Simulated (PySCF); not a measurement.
## Vertical excitation energies

Species: C5H10OSi.
InChI=1S/C5H10OSi/c1-6-5-3-2-4-7-5/h2-3,5H,4,7H2,1H3/t5-/m0/s1

Computed with TDDFT wB97X-D/def2-SVPD, vertical, gas phase, core orbitals frozen in the response (PySCF 2.14.0, density-fitted response routines). The structure is a single PBE0-D3(BJ)/def2-SVP conformer in the gas phase; no vibrational or solvent corrections.

| state | E (eV) | λ (nm) | ν̃ (cm⁻¹) | f | \|μ\| (D) | main configurations (H = HOMO, L = LUMO) |
| --- | --- | --- | --- | --- | --- | --- |
| S1 | 6.22 | 199.4 | 50140 | 0.025 | 1.03 | H→L (92%) |
| S2 | 6.71 | 184.6 | 54160 | 0.028 | 1.04 | H→L+2 (67%), H→L+1 (13%) |
| S3 | 6.86 | 180.8 | 55320 | 0.0049 | 0.43 | H→L+1 (61%), H→L+3 (14%), H→L+2 (10%) |
| S4 | 7.17 | 172.8 | 57860 | 0.156 | 2.40 | H-1→L (69%), H→L+2 (8%) |
| S5 | 7.39 | 167.9 | 59570 | 0.012 | 0.67 | H-1→L+1 (60%), H-1→L+3 (10%) |
| S6 | 7.49 | 165.6 | 60390 | 0.021 | 0.86 | H→L+4 (62%), H→L+3 (11%) |
| S7 | 7.60 | 163.1 | 61300 | 0.061 | 1.46 | H-1→L+2 (35%), H→L+3 (27%), H→L+4 (10%) |
| S8 | 7.70 | 160.9 | 62140 | 0.0073 | 0.50 | H-2→L (76%) |
| S9 | 7.85 | 157.9 | 63320 | 0.125 | 2.05 | H-1→L+2 (27%), H→L+3 (21%), H-1→L+1 (15%) |
| S10 | 8.11 | 152.9 | 65410 | 0.023 | 0.86 | H→L+5 (40%), H→L+7 (16%), H→L+8 (10%) |

Triplets (Tamm–Dancoff): T1 4.41 eV, H-1→L (56%), H→L (33%); T2 6.10 eV, H→L (54%), H-1→L (26%); T3 6.48 eV, H→L+2 (46%), H→L+1 (23%); T4 6.77 eV, H→L+1 (48%), H→L+2 (25%), H→L+3 (16%).

The lowest singlet comes at 199 nm (600 kJ/mol) in the vacuum ultraviolet; it is weak; its leading configuration is HOMO→LUMO (92%). The most intense listed level is S4 at 7.17 eV (173 nm, f = 0.156), 0.96 eV above S1. Löwdin shares by element: HOMO oxygen 34%, carbon 25% or more, silicon 10% (atoms not listed hold the other 31%); LUMO carbon 73% or more (atoms not listed hold the other 27%). The listed states span 1.89 eV, and the widest gap between neighbours is 0.50 eV (S1 to S2). The oscillator strengths of these states sum to 0.464; summed over the whole spectrum of an exact calculation they would give the number of electrons, 62 (Thomas–Reiche–Kuhn). Of the 10 states listed, 8 reach f = 0.01 and none stays under 0.0005. The vertical ionisation energy (ΔSCF) is 8.85 eV, 0.74 eV above S10. The window holds the lowest 10 singlets.

Time: 2.9 min wall (grids of density and orbitals included); peak memory 1.2 GiB. Hardware: Arm Neoverse V2, one thread, on a shared host.
